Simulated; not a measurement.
Species: the radon ion Rn3+. Configuration: [Xe] 4f14 5d9 6s2 6p4 (not the ground configuration).

Method: scalar-relativistic Kohn-Sham, PBE, spin-polarised, spherical densities, point nucleus; open shells are filled with parallel spins first (spin-orbit coupling, left out, can overturn this in heavy ions); computed with a radial shooting solver on a logarithmic mesh with Libxc functionals.

Energy parts (eV):
| part | energy |
|---|---|
| total | -640902.48 |
| kinetic | 735605.05 |
| electron-nucleus | -1605512.84 |
| Hartree | 240383.94 |
| exchange-correlation | -11378.64 |

Orbitals (lengths in bohr, moments of r in powers of bohr; <r^-3> diverges for s and p1/2; r(max) is where P^2 peaks; r(90%) holds 90 % of the orbital's charge):
orbital  occ.  eigenvalue (eV)  r(90%)    r(max)  <r^-3>
1s up       1        -98692.33  0.0277  0.009115       -
1s down     1        -98692.27  0.0277  0.009115       -
2s up       1        -18003.68  0.0985   0.05338       -
2s down     1        -18003.50  0.0985   0.05338       -
2p up       3        -15265.04  0.0947   0.04490   35870
2p down     3        -15264.86  0.0947   0.04490   35870
3s up       1        -4445.033   0.239    0.1507       -
3s down     1        -4444.934   0.239    0.1507       -
3p up       3        -3671.013   0.248    0.1519    8476
3p down     3        -3670.903   0.248    0.1519    8476
3d up       5        -2931.438   0.233    0.1239   995.1
3d down     5        -2931.286   0.233    0.1239   995.1
4s up       1        -1089.476   0.510    0.3373       -
4s down     1        -1089.273   0.510    0.3373       -
4p up       3        -836.1369   0.552    0.3576    2143
4p down     3        -835.9411   0.552    0.3577    2143
4d up       5        -558.4279   0.592    0.3621   225.5
4d down     5        -558.2022   0.591    0.3621   225.5
4f up       7        -255.7444   0.638    0.3207   48.02
4f down     7        -255.4839   0.638    0.3207   48.06
5s up       1        -240.1193    1.09    0.7189       -
5s down     1        -239.1916    1.08    0.7184       -
5p up       3        -165.7931    1.24    0.7990   451.8
5p down     3        -164.7567    1.24    0.7986   452.9
5d up       5         -83.1951    1.55    0.9279   35.93
5d down     4         -82.0007    1.55    0.9271   36.13
6s up       1         -54.2791    2.47     1.596       -
6s down     1         -52.5016    2.47     1.588       -
6p up       3         -37.1187    2.99     1.900   71.18
6p down     1         -35.3129    3.03     1.899   70.54

The highest occupied level is 6p down at -35.313 eV. Spin moment in Bohr magnetons: 3. The density falls to 0.001 e/bohr^3 at r = 3.79 bohr.

Run time: the run behind this needed 0.32 s of wall time on one thread (processor not recorded).
